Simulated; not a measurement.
Calculated with an electronic-structure code (gas phase, PBE0-D4/def2-TZVP geometries, no zero-point term in ΔE). CBS: MP2 limit from def2 TZ/QZ plus the TZ coupled-cluster correction, frozen cores. This one scheme is used for every species. DFT in def2-TZVPP. B3LYP here is the variant with VWN-RPA as its local correlation; programs differ in this. One conformer a species, not always the lowest.

`CC(=N)O[SiH2]O` + `NBO` → `OBN[SiH2]O` + `CC(=N)O`  (ligand exchange at the Si–O bond)

`CC(=N)O[SiH2]O`:

```xyz
13

C    -0.333    0.532    1.987
C    -0.127    0.360    0.519
N    -0.209    1.241   -0.392
O     0.176   -0.899    0.185
Si    0.629   -1.216   -1.410
O    -0.514   -0.775   -2.485
H    -0.600    1.558    2.235
H     0.578    0.253    2.520
H    -1.123   -0.142    2.325
H    -0.430    2.155   -0.014
H     0.748   -2.685   -1.465
H     1.931   -0.543   -1.624
H    -0.727    0.161   -2.381
```

`NBO`:

Z-matrix (Å, degrees):
```
N
B 1 1.397
H 1 1.003 2 122.7
H 1 1.006 2 122.6 3 -180.0
O 2 1.371 1 118.7 3 -180.0
H 2 1.202 1 119.9 3 -0.0
H 5 0.957 2 112.5 1 -180.0
```

`OBN[SiH2]O`:

Z-matrix (Å, degrees):
```
Si
O 1 1.643
N 1 1.716 2 109.4
H 1 1.487 2 108.9 3 -122.0
H 1 1.490 2 111.1 3 117.5
H 2 0.958 1 117.8 3 155.6
B 3 1.427 1 129.9 2 108.4
H 3 1.010 1 116.1 2 -68.5
O 7 1.360 3 123.9 1 2.3
H 7 1.197 3 119.4 1 -177.9
H 9 0.962 7 114.2 3 0.4
```

`CC(=N)O`:

```xyz
9

C     0.619    0.800    0.251
C    -0.301   -0.308   -0.142
N    -0.266   -1.528    0.185
O    -1.277    0.130   -0.958
H     1.070    1.241   -0.641
H     0.054    1.590    0.752
H     1.405    0.442    0.914
H     0.516   -1.724    0.801
H    -1.821   -0.643   -1.162
```

| species | B3LYP-D4 energy (Eh) |
| --- | --- |
| `CC(=N)O[SiH2]O` | -575.38760 |
| `NBO` | -157.41057 |
| `OBN[SiH2]O` | -523.47475 |
| `CC(=N)O` | -209.30053 |

Q: Work out ΔE.

A: ΔE = (-523.47475) + (-209.30053) − (-575.38760) − (-157.41057) = 0.02289 Eh = +0.62 eV. CCSD(T)/CBS gives +0.60 eV.

Largest T1 diagnostic among the species: 0.013.

Wall-clock times of runs on species here (7 to 13 atoms): PBE0-D4/def2-TZVPP single point (4 runs), 1.8 to 2.6 s each on 2 to 4 threads, plus one NVIDIA H100 GPU for one of the runs; PBE0-D4/def2-TZVP vibrational analysis (3 runs), 62 s to 1.7 min each on 2 to 4 threads. They ran on various AMD EPYC and Arm Neoverse processors (where recorded). Some hosts and some GPUs were shared, and the program was a development build.
